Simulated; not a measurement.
Starting geometry of a relaxation: C2H9FSi2 (intended: SMILES C[C@@H]([SiH3])[SiH2]F), H14 moved onto C2.

```xyz
14

C      0.1488     1.3565    -0.3634
C     -0.0446    -0.1447    -0.5635
Si     1.2856    -1.1100     0.3376
Si    -1.7284    -0.6864     0.0587
F     -1.8690    -0.3433     1.7042
H      0.0902     1.6237     0.7140
H      1.1394     1.6689    -0.7575
H     -0.6337     1.9188    -0.9163
H      0.0223    -0.3812    -1.6462
H      1.0864    -2.5493     0.1119
H      1.2124    -0.8236     1.7782
H      2.6066    -0.7146    -0.1728
H     -2.7754     0.0338    -0.6808
H     -0.5407     0.1515     0.3960
```
Charge 0, spin multiplicity 1.

Calculation: B3LYP (VWN5)/def2-TZVP, restricted.

After 49 energy evaluations the energy has fallen by 101.7 kcal/mol and it ends as a complex of C2H8Si + FHSi (closest contact Si4···H9 2.7 Å), SMILES CC[SiH3].F[SiH]. Against the start: No longer counted as bonds: C2–Si4 (1.88 → 3.35 Å), Si4–H14 (1.49 → 3.08 Å). The end point (C1): minimum of the loosely bound pieces.

Final geometry:
```xyz
14

C      0.3948     1.4744    -0.3802
C      0.1509     0.0113     0.0129
Si     1.7218    -0.9762     0.3719
Si    -3.0066    -0.8755    -0.6645
F     -3.1094    -1.5148     0.8236
H      0.9207     2.0119     0.4123
H      1.0017     1.5484    -1.2853
H     -0.5433     2.0017    -0.5659
H     -0.3756    -0.5172    -0.7968
H      1.3865    -2.3770     0.7253
H      2.4615    -0.3589     1.5009
H      2.6052    -0.9812    -0.8210
H     -3.1206     0.5959    -0.2337
H     -0.4878    -0.0427     0.9005
```

Another start of this set ends 42.7 kcal/mol lower at this level (the intended structure, SMILES C[C@@H]([SiH3])[SiH2]F; C1). Distances between the pieces and their soft modes are only loosely converged. Bonds are judged by distance (1.2 times the sum of covalent radii, 1.32 for bridging hydrogen, 1.5 where pieces are held stiffly; atoms across a flat four-ring of two O, N, S or halogen bridges, and doubly bridged s-block atoms, are not joined).
